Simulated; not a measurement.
Kinetic energies: the exact non-interacting value of the Kohn-Sham orbitals and orbital-free approximations, as 100 (|E| - |E exact|)/|E exact|, negative where the magnitude is too small. Species: Yb+ [Xe] 4f14 6s1; Ra2+ [Rn]; Sc3+ [Ar]. All-electron calculation, non-relativistic Kohn-Sham, PBE, spin-polarised, spherical densities, point nucleus. Program: a radial shooting solver on a logarithmic mesh with Libxc functionals. Every spin shell is full or empty, so the densities are truly spherical. Functionals are evaluated on that one density, not self-consistently.

exact (hartree): Yb+ 13391.4; Ra2+ 23092.8; Sc3+ 758.079
Thomas-Fermi: Yb+ -4.89; Ra2+ -4.46; Sc3+ -6.89
von Weizsacker: Yb+ -62.92; Ra2+ -65.72; Sc3+ -43.97
TF + vW: Yb+ +32.19; Ra2+ +29.82; Sc3+ +49.13
TF + vW/5: Yb+ +2.53; Ra2+ +2.40; Sc3+ +4.31
revAPBEK: Yb+ +0.13; Ra2+ +0.19; Sc3+ +0.48
Perdew 92: Yb+ -0.76; Ra2+ -0.64; Sc3+ -0.66
Thakkar: Yb+ -0.81; Ra2+ -0.79; Sc3+ -0.24
LKT: Yb+ +16.70; Ra2+ +15.36; Sc3+ +27.55
PG1: Yb+ +13.02; Ra2+ +11.97; Sc3+ +22.11
DePristo-Kress: Yb+ -0.26; Ra2+ -0.18; Sc3+ +0.01
Ernzerhof: Yb+ -0.54; Ra2+ -0.45; Sc3+ -0.14

Timing: 3 timed runs behind this needed 0.14 to 0.34 s of wall time each, on one thread (processor not recorded).
